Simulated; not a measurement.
A set of 12 reactions (group exchange), with CCSD(T)/CBS values in kJ/mol:

| reaction | ΔE |
| --- | --- |
| `C#CC(N)C=C` + `CCN` → `C#CCCN` + `C=CCN` | 2.8 |
| `B[S][AlH2]` + `OBS` → `BB(O)S` + `[AlH2][SH]` | 108.2 |
| `CCB(S)Br` + `C[O][Al]([Cl])[Cl]` → `CC[O][Al]([Cl])[Cl]` + `CB(S)Br` | -21.9 |
| `[CH3][Al]([CH3])[OH]` + `B1C[Te]1` → `CC1B[Te]1` + `[CH3][AlH][OH]` | 38.4 |
| `[SeH][SiH]1BS1` + `[CH3][SnH3]` → `[CH3][SnH2][SeH]` + `B1[SiH2]S1` | -20.6 |
| `CC/C(F)=C\F` + `C#CCC` → `C#CCCCC` + `F/C=C/F` | 25.1 |
| `OC[SiH]1C[SiH2]1` + `OCO` → `OCC(O)O` + `C1[SiH2][SiH2]1` | -44.7 |
| `F[SiH2]C1C=NC1` + `[CH2]1[S][SnH2]1` → `F[SiH2][SnH]1[CH2][S]1` + `C1=NCC1` | -27.9 |
| `[CH3][SbH][SiH3]` + BH₃ → `[BH2][SbH][SiH3]` + CH₄ | -55.2 |
| `[CH3][Ta](=[O])([OH])[OH]` + CH₄ → `[CH3][Ta]([CH3])(=[O])[OH]` + H₂O | 179.1 |
| `CO[CH2][AlH][F]` + `C=C` → `C=[CH][AlH][F]` + `COC` | -34.2 |
| `B[SiH2]Cl` + `O[BH][AlH2]` → `B[SiH2][B](O)[AlH2]` + HCl | 112.2 |

Isolated molecules relaxed with PBE0-D4/def2-TZVP; ΔE leaves out vibrations. CBS: MP2 limit from def2 TZ/QZ plus the TZ coupled-cluster correction, frozen cores. This one scheme is used for every species. Double bonds are as drawn, so ΔE can hold a change between cis and trans. Functionals use def2-TZVPP. B3LYP here is the variant with VWN-RPA as its local correlation; programs differ in this. def2 core potentials past Kr. For Br, Sb, Se, Sn, Ta, Te outer-core shells are correlated without core-valence functions, which leaves a few kJ/mol of doubt a bond. Scalar relativity is left out up to krypton. Each species was taken in one conformer, which may not be the lowest. Close contacts that the SMILES don't draw, and that count in the energies: H···Si 1.64 Å in `OC[SiH]1C[SiH2]1`.

Problem. Give the mean, mean absolute and largest difference (level minus CCSD(T)/CBS, kJ/mol) for: PBE-D4, r2SCAN-D4, B3LYP-D4, ωB97X-V, ωB97M-V, B2PLYP, PBE, B3LYP, HF/def2-TZVPP, SCS-MP2/def2-TZVPP, CCSD/def2-TZVPP, CCSD(T)/def2-TZVPP, HF/def2-QZVPP, MP2/def2-QZVPP. (Best estimate.)

Solution. The calculation gave: 
```tsv
level	mean	mean absolute	largest
PBE-D4	-2.1	8.5	-41.5
r2SCAN-D4	-1.3	5.8	-25.5
B3LYP-D4	1.4	3.6	10.3
ωB97X-V	1.2	4.2	-10.7
ωB97M-V	2.9	3.5	9.4
B2PLYP	1.8	2.7	11.5
PBE	-2.2	8.4	-36.2
B3LYP	1.1	3.8	13.0
HF/def2-TZVPP	2.8	12.7	58.0
SCS-MP2/def2-TZVPP	2.6	4.8	18.6
CCSD/def2-TZVPP	1.1	2.8	8.1
CCSD(T)/def2-TZVPP	0.8	1.9	7.1
HF/def2-QZVPP	2.7	12.7	58.6
MP2/def2-QZVPP	1.5	2.8	10.9
```

The largest T1 diagnostic in the set is 0.020, for `B[SiH2][B](O)[AlH2]` (customary mark 0.02).

CCSD(T)/CBS is a level of theory with its own doubt, and the functionals carry their triple-zeta basis error, so these figures describe this set and don't rank the functionals.

Wall times of runs on species here (2 to 16 atoms): PBE-D4/def2-TZVPP single point (47 runs), 0.25 to 5.5 s each on 2 to 4 threads, plus one NVIDIA H100 GPU for one of the runs; CCSD(T)/def2-QZVPP single point (8 runs), 0.95 to 59 s each on 2 threads, plus one NVIDIA H100 GPU for 3 of the runs; wB97M-V/def2-TZVPP single point (47 runs), 0.55 to 25 s each on 2 to 4 threads, plus one NVIDIA H100 GPU for one of the runs; PBE0-D4/def2-TZVP vibrational analysis (39 runs), 0.8 s to 4.7 min each on 2 to 4 threads, plus one NVIDIA H100 GPU for 2 of the runs. They ran on various AMD EPYC, Arm Neoverse and Intel Xeon processors (where recorded). Some hosts and some GPUs were shared, so the times are rough. The program was a development build.
